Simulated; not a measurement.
`C[O][SnH2][OH]` + NH₃ → `C[O][SnH2][NH2]` + H₂O  (ligand exchange at the Sn–O bond)

Program: an electronic-structure code. Geometries: PBE0-D4/def2-TZVP. ΔE: electronic, gas phase. CCSD(T)/CBS adds triple-zeta CCSD(T) − MP2 to the extrapolated MP2 energy (def2 sets, frozen cores). This one scheme is used for every species. Functionals use def2-TZVPP. B3LYP here is the variant with VWN-RPA as its local correlation; programs differ in this. Elements past krypton have def2 core potentials. For Sn outer-core shells are correlated without core-valence functions, which leaves a few kJ/mol of doubt a bond. Each species was taken in one conformer, which may not be the lowest.

| level | ΔE (kcal/mol) |
| --- | --- |
| B3LYP | 6.5 |
| HF/def2-TZVPP | 6.9 |

What does CCSD(T)/CBS give? (An estimate is asked.)

The program gave: +4.7 kcal/mol. The listed levels differ from it by 1.8, 2.2 kcal/mol.

Largest T1 diagnostic among the species: 0.014.

In def2-TZVPP, CCSD(T) changes the Hartree–Fock value by −2.4 kcal/mol (the triples alone add −0.2 kcal/mol) and MP2 changes it by −2.7 kcal/mol. The D4 term adds −0.8 kcal/mol with B3LYP and −0.5 kcal/mol with PBE0; it sums over pairs of atoms, weighted by their polarisabilities, and B3LYP, whose exchange is more repulsive, gets the larger term.

CCSD(T)/CBS has its own doubt, a few kJ/mol and more with outer-core shells, so smaller differences from it don't rank the levels.

Wall-clock times of runs on species here (3 to 11 atoms): PBE0-D4/def2-TZVPP single point (4 runs), 0.2 to 3.1 s each on 2 to 4 threads; PBE0-D4/def2-TZVP relaxation (4 runs), 0.8 to 26 s each on 2 to 4 threads, plus one NVIDIA H100 GPU for one of the runs. They ran on AMD EPYC 7R13 or Arm Neoverse V2 (where recorded). Some hosts and some GPUs were shared, so the times are rough. The program was a development build.
